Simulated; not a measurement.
**Which is lower?**

Two relaxed structures of C2H4BCl, singlet (PBE0-D4/def2-TZVP; forces vanish, vibrations not checked).

A:

| atom | x (Å) | y (Å) | z (Å) |
| --- | --- | --- | --- |
| Cl1 | -1.6342 | 0.5992 | -1.3464 |
| B2 | 0.6172 | 1.1203 | 0.2898 |
| C3 | -0.3562 | 0.0778 | -0.2831 |
| C4 | -0.2492 | -1.2218 | 0.0115 |
| H5 | 0.5240 | 2.2785 | 0.0256 |
| H6 | 1.4793 | 0.7232 | 1.0163 |
| H7 | -0.9233 | -1.9755 | -0.3812 |
| H8 | 0.5467 | -1.5430 | 0.6733 |

B:

| atom | x (Å) | y (Å) | z (Å) |
| --- | --- | --- | --- |
| Cl1 | -2.2780 | 1.9220 | -0.0447 |
| B2 | -1.3140 | 0.5224 | -0.4617 |
| C3 | -0.1742 | 0.0523 | 0.4458 |
| C4 | 0.5489 | -1.0196 | 0.1058 |
| H5 | -1.5855 | -0.0422 | -1.4778 |
| H6 | 0.0628 | 0.5759 | 1.3693 |
| H7 | 0.3388 | -1.5654 | -0.8096 |
| H8 | 1.3674 | -1.3933 | 0.7144 |

Program: an electronic-structure code. Basis: def2-TZVPP. Cores are frozen in the correlated methods. B3LYP uses VWN-RPA correlation.

Which structure is lower at CCSD(T), and by how much? (Judge from chemistry; the value comes from the calculation.)

By the calculation: B, by 1.625 eV (electronic energy, against the other). By their contacts, A is C₂H₄BCl ([BH2][C]([CH2])[Cl]) and B is C₂H₄BCl ([CH2][CH][BH][Cl]).

All methods give the same order:

```csv
method,E(B) − E(A) (eV)
PBE-D4,-1.571
r2SCAN-D4,-1.621
PBE0-D4,-1.609
B3LYP-D4,-1.583
wB97M-V,-1.610
HF,-1.657
MP2,-1.644
CCSD,-1.637
CCSD(T),-1.625
```

No T1 diagnostic of these runs exceeds 0.012. The restricted Hartree–Fock reference is unstable towards an unrestricted one at one or more of these structures.

Labels in which every atom is bracketed show which atoms are joined, not bond orders.

For scale, one of the runs: CCSD(T)/def2-TZVPP, 191 basis functions, launched by `dft run in.yaml --threads 2 --pin off --events-out ev --progress --plain --max-ram 4352MiB`. The run took 32 s on 2 CPU threads of a Oxide Virtual Turin-like (shared host), with 2.1 GiB of host memory at its peak.
